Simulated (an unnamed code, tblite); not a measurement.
Cost and result up the ladder for C9H24Si9, a nanocrystal cut from wurtzite SiC (hydrogen-capped) (42 atoms). The state is a singlet with charge 0. Geometry: PBE-D4/def2-SVP.

```xyz
42

Si    1.3762   -3.3808   -0.7622
C     2.1025   -2.2233   -2.0897
C     0.2691   -2.3475    0.3840
Si    1.2847   -0.9800    1.2275
Si    1.4947   -0.4444   -1.8465
C     1.9961    0.1756   -0.1232
C     0.1824    0.0472    2.3863
Si    1.2038    1.4026    3.2387
Si    1.4076    1.9581    0.1623
C     1.9277    2.5375    1.8906
Si   -1.1504   -1.5589   -0.6040
C    -0.4018   -0.3950   -1.9271
C    -2.2691   -0.5357    0.5427
Si   -1.2362    0.8199    1.3845
Si   -1.0526    1.3727   -1.6883
C    -0.4867    1.9475    0.0307
Si   -3.6948    0.2391   -0.4441
C    -2.9461    1.3768   -1.7762
H     2.4795   -4.0253    0.0388
H     0.5636   -4.4772   -1.4040
H     3.2124   -2.2388   -2.0462
H     1.8132   -2.5734   -3.1035
H    -0.1655   -3.0055    1.1699
H     2.4163   -1.5968    2.0139
H     2.0798    0.4550   -2.9088
H     3.1069    0.1604   -0.0573
H    -0.2523   -0.6284    3.1571
H     2.3086    0.7744    4.0505
H     0.3245    2.1901    4.1773
H     1.9929    2.8694   -0.8897
H     3.0367    2.5486    1.9537
H     1.5842    3.5827    2.0442
H    -1.9627   -2.6375   -1.2794
H    -0.7170   -0.7495   -2.9338
H    -2.6845   -1.2069    1.3279
H    -2.1168    1.6401    2.2961
H    -0.4807    2.2812   -2.7502
H    -0.8528    2.9865    0.1887
H    -4.5245   -0.8472   -1.0812
H    -4.5877    1.0258    0.4822
H    -3.2652    1.0449   -2.7872
H    -3.3159    2.4161   -1.6450
```

The unnamed code on 2 threads of AMD EPYC 7R13 on a shared host and a share (18 GiB) of an NVIDIA H100 80GB HBM3; xTB runs through tblite on one thread. Times are rough, summed over both states, and most runs start from the orbitals of an earlier one. B2PLYP/def2-TZVP serves as the yardstick here, not as an exact answer. The other state is a doublet.

The xTB rows come from tblite. Correlated methods freeze 54 core orbitals. Single mean-field runs in def2-TZVP are fitted with def2-universal-jkfit.

Run but left out: PBE-D4/def2-TZVP (charge +1 doublet: an occupied level 0.06 eV above an empty one).

Correlated methods converge slowly with the basis.

Raw xTB energies of ions are shifted by several eV.

| level | functions | vertical IE (eV) | difference from B2PLYP/def2-TZVP (eV) |
| --- | --- | --- | --- |
| GFN2-xTB | 141 | 11.44 | 2.83 |
| PBE0-D4/def2-TZVP | 756 | 8.63 | 0.03 |
| B2PLYP/def2-TZVP (with forces) | 756 | 8.61 | 0.00 |
| GFN1-xTB | 165 | 12.17 | 3.57 |

**Question.** Estimate how long each takes.

**Answer.** B2PLYP/def2-TZVP (with forces) 64 s; PBE0-D4/def2-TZVP 71 s. On shared hardware such times vary by a factor of up to 3.

Time and hardware: PBE0-D4/def2-TZVP single point in the unnamed code (2 runs), 14 to 57 s each on one NVIDIA H100 GPU, with 2 threads. The times give a sense of scale. The machines and some GPUs were shared, and the unnamed code was a development build.
